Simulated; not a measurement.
The numbers below are computed, except where a source is named.
Cl4+, configuration [Ne] 3s2 3p1 (the NIST ground configuration).

Level of theory: scalar-relativistic Kohn-Sham, exchange-only PBE, spin-polarised, spherical densities, finite nucleus; open shells are filled with parallel spins first; Fermi nuclear charge, rms radius 3.3654 fm (a radial shooting solver on a logarithmic mesh with Libxc functionals).

Energy parts (eV):
part                  energy
total             -12413.536
kinetic            12485.371
electron-nucleus  -28819.716
Hartree             4623.838
exchange            -703.028

Orbitals (lengths in bohr, moments of r in powers of bohr; r(max) is where P^2 peaks):
orbital,occ.,eigenvalue (eV),<r^2>,r(max),<r>,<r^4>
1s up,1,-2817.296,0.01113,0.05946,0.09096,0.0003200
1s down,1,-2817.040,0.01113,0.05946,0.09095,0.0003199
2s up,1,-314.9976,0.2331,0.3611,0.4431,0.09774
2s down,1,-314.7168,0.2328,0.3612,0.4429,0.09729
2p up,3,-254.4018,0.2041,0.3005,0.4049,0.08848
2p down,3,-254.0256,0.2038,0.3007,0.4047,0.08792
3s up,1,-73.6467,2.088,1.204,1.353,6.709
3s down,1,-71.4004,2.105,1.200,1.357,6.876
3p up,1,-59.4233,2.421,1.269,1.448,9.366
3p down,0,-57.2575,2.462,1.267,1.458,9.775

The highest occupied level is 3p up at -59.423 eV. Summed over all electrons, <r^2> = 8.326 bohr^2, which gives a Langevin (diamagnetic) susceptibility term of -6.59 x 10^-6 cm^3/mol. For comparison, the ionisation energy in NIST's Atomic Spectra Database is 67.7 eV (semi-empirical). In exact Kohn-Sham theory the highest level is minus the ionisation energy, but local and semilocal functionals leave it too shallow, through self-interaction and a potential that decays too fast; potentials with the right tail come closer. The spin density at the nucleus is -0.2292 e/bohr^3 (1s -0.1973, 2s 0.0375, 3s -0.0694). Spin moment in Bohr magnetons: 1. The electron density at the nucleus is 3617 e/bohr^3 (large components only). The density falls to 0.001 e/bohr^3 at r = 2.83 bohr.

Run time: the run behind this took 0.16 s of wall time on one thread (processor not recorded).
